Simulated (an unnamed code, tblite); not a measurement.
Isomers of Be3S3 (singlet), found by a short tight-binding search and relaxed with r2SCAN-D4/def2-SVP in the unnamed code.

The xTB rows come from tblite. Correlated methods freeze 15 core orbitals.

Other spin states weren't relaxed.

A:

```xyz
6

Be   -1.492   -0.511   -0.755
Be    0.004    0.841    0.214
Be    0.322   -1.341   -0.204
S     1.892    0.076   -0.408
S     1.066   -0.421    1.562
S    -1.791    1.357   -0.409
```

B:

```
atom    x (Å)    y (Å)    z (Å)
 Be1  -0.3060   0.7826  -1.1442
 Be2  -0.3169  -1.3836   0.0190
 Be3   0.6229   0.6010   1.1252
  S4  -0.9566  -0.9228  -1.7277
  S5   0.4867   2.1246  -0.0292
  S6   0.4699  -1.2018   1.7569
```

Task: Estimate their order by electronic energy at CCSD(T)/def2-TZVPP, counted from the lowest.

Result: B (0.00) < A (3.90), in eV.

Task: Do the other levels pick the same lowest one?

Result: All that were run do. Energies above each level's lowest (eV):

| level | A | B |
| --- | --- | --- |
| GFN1-xTB | 1.42 | 0.00 |
| GFN2-xTB | 1.30 | 0.00 |
| HF/def2-TZVPP | 4.52 | 0.00 |
| LDA (SPW92)/def2-TZVP | 3.56 | 0.00 |
| PBE-D4/def2-TZVP | 3.57 | 0.00 |
| r2SCAN-D4/def2-TZVP | 3.90 | 0.00 |
| PBE0-D4/def2-TZVP | 3.77 | 0.00 |
| CAM-B3LYP-D4/def2-TZVP | 4.13 | 0.00 |
| MP2/def2-TZVPP | 4.00 | 0.00 |
| CCSD/def2-TZVPP | 4.02 | 0.00 |
| CCSD(T)/def2-TZVPP | 3.90 | 0.00 |
Point groups (tolerance 0.1 Å): A Cs, B D3h. Lower isomers may exist.

Timing (inputs of 6 atoms), wall time on Arm Neoverse V2: CCSD(T)/def2-TZVPP single point in the unnamed code (2 runs), 50 to 56 s each on 2 threads. The hosts were shared, and the unnamed code was a development build.
